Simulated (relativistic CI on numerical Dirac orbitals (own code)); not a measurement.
## Energy levels of Og LVIII

Method of calculation: Dirac-Coulomb-Breit CI, KLI orbitals optimised for each configuration, QED by a radiative potential, unscaled Slater integrals (own radial code, finite nucleus).

Configuration list (outside the closed core [Kr]): 4d¹⁰4f¹⁴5s, 4d¹⁰4f¹⁴5p, 4d¹⁰4f¹³5s², 4d¹⁰4f¹⁴5d, 4d¹⁰4f¹⁴5f, 4d¹⁰4f¹²5s5p², 4d¹⁰4f¹⁴5g, 4d¹⁰4f¹³5s5p, 4d¹⁰4f¹³5p², 4d¹⁰4f¹²5s²5p, 4d⁹4f¹⁴5s², 4d¹⁰4f¹²5s5d², 4d¹⁰4f¹⁴6s, 4d¹⁰4f¹³5p5d, 4d¹⁰4f¹³5s5d, 4d¹⁰4f¹²5s²5d. Levels of other configurations are missing.

The lowest level is 4d¹⁰4f¹⁴5s ²S1/2, with 100 % of that term; Hund's rules for 4d¹⁰4f¹⁴5s give ²S with J = 1/2, in agreement.

```csv
No.,Configuration,Term,J,E (eV),%,Next component (%),Lifetime (s)
1,4d¹⁰4f¹⁴5s,²S,1/2,0.00,100,,
2,4d¹⁰4f¹⁴5p,²P°,1/2,126.83,100,,9.75e-12
3,4d¹⁰4f¹³5s²,²F°,7/2,444.58,100,,
4,4d¹⁰4f¹³5s²,²F°,5/2,495.11,100,,9.19e-07
5,4d¹⁰4f¹⁴5p,²P°,3/2,529.50,100,,1.37e-13
6,4d¹⁰4f¹³5s5p,⁴D,7/2,557.25,31,27 ⁴F,1.70e-09
7,4d¹⁰4f¹³5s5p,²G,9/2,566.25,42,32 ⁴G,2.03e-11
8,4d¹⁰4f¹³5s5p,²G,7/2,566.56,33,29 ²F,2.13e-11
9,4d¹⁰4f¹³5s5p,²D,5/2,566.83,40,27 ²F,2.09e-11
10,4d¹⁰4f¹³5s5p,⁴G,5/2,608.07,56,16 ²F,7.47e-10
11,4d¹⁰4f¹³5s5p,²G,7/2,617.05,43,31 ⁴G,2.01e-11
12,4d¹⁰4f¹³5s5p,²F,5/2,617.87,29,28 ²D,2.11e-11
13,4d¹⁰4f¹³5s5p,⁴F,3/2,618.25,45,43 ²D,1.88e-11
14,4f¹³5p²(1S),²F°,7/2,699.44,38,17 ⁴F°,4.03e-12
15,4d¹⁰4f¹⁴5d,²D,3/2,720.39,100,,9.53e-14
16,4f¹³5p²(1S),²F°,5/2,750.82,42,29 ⁴G°,3.99e-12
17,4d¹⁰4f¹⁴5d,²D,5/2,785.25,100,,7.23e-13
18,4d¹⁰4f¹³5s5p,⁴G,11/2,963.29,100,,2.05e-09
19,4d¹⁰4f¹³5s5p,²D,3/2,965.79,74,22 ⁴D,3.18e-10
20,4d¹⁰4f¹³5s5p,⁴D,5/2,966.50,39,30 ²D,7.14e-12
21,4d¹⁰4f¹³5s5p,²F,7/2,967.68,35,30 ⁴D,7.12e-12
22,4d¹⁰4f¹³5s5p,⁴F,9/2,967.85,54,28 ²G,1.18e-11
23,4d¹⁰4f¹³5s5p,²D,5/2,976.17,62,20 ²F,1.62e-13
24,4d¹⁰4f¹³5s5p,²G,9/2,979.82,71,16 ⁴F,1.00e-13
25,4d¹⁰4f¹³5s5p,²F,7/2,982.79,66,17 ²G,9.93e-14
26,4d¹⁰4f¹³5s5p,⁴D,1/2,1012.07,100,,1.97e-09
27,4d¹⁰4f¹³5s5p,⁴D,3/2,1014.60,65,23 ⁴F,6.11e-12
28,4f¹²(3H)5p,⁴G°,11/2,1014.71,54,23 ²H°,2.15e-07
29,4d¹⁰4f¹⁴5f,²F°,5/2,1015.16,100,,4.69e-13
30,4f¹²(3H)5p,²I°,13/2,1015.88,43,26 ⁴I°,
```

Energies count from the lowest computed level; ° marks odd parity; lifetimes are radiative, by E1, M1, E2, M2 decay to levels of this space only; some are left blank where a channel outside the calculation adds to the decay or the decay crosses a small, uncertain gap. Percentages are summed over parent terms; the parents shown are those of the largest component, closed shells are left out there.

The mean weight of the leading LS term, summed over parents, in these 30 levels is 65 %, and that of the leading jj configuration (from the same eigenvectors) 100 %, so jj coupling describes them better and the LS labels are nominal.

At this charge energies of transitions that change n are usually good to better than 1 %, and those within a shell (Δn = 0) to a few per cent.

LS names give the leading component of a level, which can be under half, so a name can repeat, a term be missing and a line seem to break the LS rules.

Timing: the run behind this took 2.7 s of wall time on one thread (processor not recorded).
